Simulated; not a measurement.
Reaction (redistribution): `CO[SiH2]P` + `S[S][GeH3]` → `CO[SiH2][S][GeH3]` + `PS`

Calculated with an electronic-structure code (gas phase, PBE0-D4/def2-TZVP geometries, no zero-point term in ΔE). CBS: MP2 limit from def2 TZ/QZ plus the TZ coupled-cluster correction, frozen cores. This one scheme is used for every species. Functionals use def2-TZVPP. B3LYP here is the variant with VWN-RPA as its local correlation; programs differ in this. For Ge outer-core shells are correlated without core-valence functions, which leaves a few kJ/mol of doubt a bond. Scalar relativity is left out up to krypton. One conformer a species, not always the lowest.

`CO[SiH2]P`:

Cartesian coordinates in Å:
```
C 0.152 0.909 1.645
O 0.779 -0.135 0.935
Si 0.641 -0.321 -0.691
P -1.513 -0.667 -1.271
H -0.937 0.875 1.534
H 0.398 0.797 2.702
H 0.506 1.890 1.307
H 1.543 -1.444 -1.037
H 1.063 0.920 -1.405
H -1.456 -2.071 -1.070
H -1.176 -0.754 -2.650
```

`S[S][GeH3]`:

Z-matrix (Å, degrees):
```
Ge
S 1 2.234
H 1 1.534 2 109.0
H 1 1.536 2 108.7 3 120.6
H 1 1.537 2 106.1 3 -120.0
S 2 2.058 1 99.3 3 -57.9
H 6 1.347 2 98.3 1 -89.0
```

`CO[SiH2][S][GeH3]`:

Z-matrix (Å, degrees):
```
C
O 1 1.410
H 1 1.091 2 108.2
H 1 1.095 2 111.1 3 -119.1
H 1 1.096 2 111.7 3 119.4
Si 2 1.642 1 123.2 3 -164.4
S 6 2.113 2 108.3 1 163.2
H 6 1.489 2 107.8 1 41.9
H 6 1.486 2 112.4 1 -79.1
Ge 7 2.232 6 96.4 2 -51.4
H 10 1.535 7 105.8 6 -155.0
H 10 1.533 7 110.0 6 85.5
H 10 1.537 7 109.0 6 -35.9
```

`PS`:

```xyz
5

P    -0.064   -0.797   -0.064
S     0.356    1.250    0.274
H    -0.307   -0.707   -1.460
H    -1.446   -0.755    0.255
H     1.461    1.009    0.995
```

| level | ΔE (kJ/mol) |
| --- | --- |
| PBE-D4 | -84.2 |
| ωB97X-V | -95.8 |
| ωB97M-V | -98.0 |
| B2PLYP | -94.6 |
| PBE0 | -90.1 |
| B3LYP | -88.4 |
| CCSD/def2-TZVPP | -99.2 |
| HF/def2-QZVPP | -103.7 |

Problem. What does CCSD(T)/CBS give? (Estimate.)

Solution. Computed: -97.2 kJ/mol. The listed levels differ from it by 13.0, 1.4, -0.8, 2.6, 7.1, 8.8, -2.0, -6.5 kJ/mol.

Largest T1 diagnostic among the species: 0.012.

From PBE to PBE0 (25 % exact exchange), in def2-TZVPP and without D4, ΔE moves by −7.4 kJ/mol.

CCSD(T)/CBS has its own doubt, a few kJ/mol and more with outer-core shells, so smaller differences from it don't rank the levels.

Wall times of runs on species here (5 to 13 atoms): PBE0-D4/def2-TZVPP single point (4 runs), 1.1 to 11 s each on 2 to 4 threads, plus one NVIDIA H100 GPU for one of the runs; wB97M-V/def2-TZVPP single point (4 runs), 4.4 to 36 s each on 2 to 4 threads, plus one NVIDIA H100 GPU for one of the runs; CCSD(T)/def2-TZVPP single point (4 runs), 4.2 s to 1.9 min each on 2 to 4 threads, plus one NVIDIA H100 GPU for one of the runs; PBE0-D4/def2-TZVP vibrational analysis (2 runs), 20 s to 3.4 min each on 2 threads. They ran on various AMD EPYC, Arm Neoverse and Intel Xeon processors. The hosts and some GPUs were shared, so the times are rough. The program was a development build.
